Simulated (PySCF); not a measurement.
Magnetic shielding above rings: a mixed set.

Definitions: NICS(0) = −σiso at the ring centroid; NICS(1) = −σiso and NICS(1)zz = −σzz at ±1 Å along the ring normal z. Level: GIAO PBE0/pcSseg-1 (PySCF, non-relativistic, gas phase) on the GFN2-xTB geometries, one conformer each. Atom numbers follow the mapped SMILES.

Question: Order these rings by mean NICS(1)zz, lowest (most negative) first (ppm).
A. ring C3–C4–P5–C7–C8 in `[CH2:1]=[CH:2][C:3]1=[CH:4][P@@H:5](=[S:6])[CH2:7][CH2:8]1`
B. ring C6–C7–C8–S9–C10 in `[CH3:1][O:2][CH2:3][P@@H:4](=[S:5])[c:6]1[cH:7][cH:8][s:9][cH:10]1`
C. ring C3–C4–C5–P6–C7–P8 in `[CH3:1][CH2:2][c:3]1[cH:4][cH:5][p:6][cH:7][p:8]1`
D. ring C2–C3–C4–C5–O8 in `[CH3:1][C@@H:2]1[CH2:3][CH2:4][C@@H:5]([C:6]#[N:7])[O:8]1`
E. ring C2–C3–C4 in `[CH3:1][c+:2]1[cH:3][c:4]1[Cl:5]` (charge +1)
F. ring C5–C6–C7–C8–C9 in `[F:1][C:2]([F:3])([F:4])[C+:5]1[CH:6]=[CH:7][CH2:8][CH2:9]1` (charge +1)
G. ring N4–C5–C6–C7–C8 in `[CH3:1][C:2](=[O:3])[N:4]1[CH2:5][CH:6]=[CH:7][CH2:8]1`

Answer: B (-26.9), C (-24.8), E (-21.3), F (-11.4), D (-5.9), G (-2.8), A (-1.7).

```csv
SMILES,ring,NICS(0),NICS(1),NICS(1)zz,HOMA,rms pucker (Å),ring atoms with four or more neighbours
COC[P@@H](=S)c1ccsc1,5-membered ring with S; formal bonds all aromatic,-12.3,-11.6,-26.9,0.79,0.00,0
CCc1ccpcp1,6-membered ring with 2 P; formal bonds all aromatic,-6.6,-10.0,-24.8,0.89,0.00,0
C[c+]1cc1Cl,3-membered carbocycle; bonds drawn aromatic by RDKit's count,-23.2,-13.0,-21.3,0.94,0.00,0
FC(F)(F)[C+]1C=CCC1,"5-membered carbocycle; formal bonds 1 double, 4 single",0.3,-6.2,-11.4,–,0.00,2
C[C@@H]1CC[C@@H](C#N)O1,5-membered ring with O; formal bonds all single,-7.9,-3.9,-5.9,–,0.15,4
CC(=O)N1CC=CC1,"5-membered ring with N; formal bonds 1 double, 4 single",-3.6,-2.5,-2.8,–,0.00,2
C=CC1=C[P@@H](=S)CC1,"5-membered ring with P; formal bonds 1 double, 4 single",-3.1,-3.6,-1.7,–,0.10,3
```

NICS(0) gives another order. The isotropic NICS(1) gives another order. HOMA uses Krygowski's 1993 parameters; it is left out where a ring has a four-coordinate atom, a triple bond, no multiple bond or a kind of bond without parameters. NICS(1) and NICS(1)zz are means over the two faces.

Time and hardware: 7 timed runs behind this (PBE0/pcSseg-1 NMR shielding; inputs of 9 to 19 atoms) took 5.1 s to 2.3 min of wall time each (median 38 s), on one thread of various Arm Neoverse and Intel Xeon processors (where recorded). Some hosts were shared, so the times are rough.
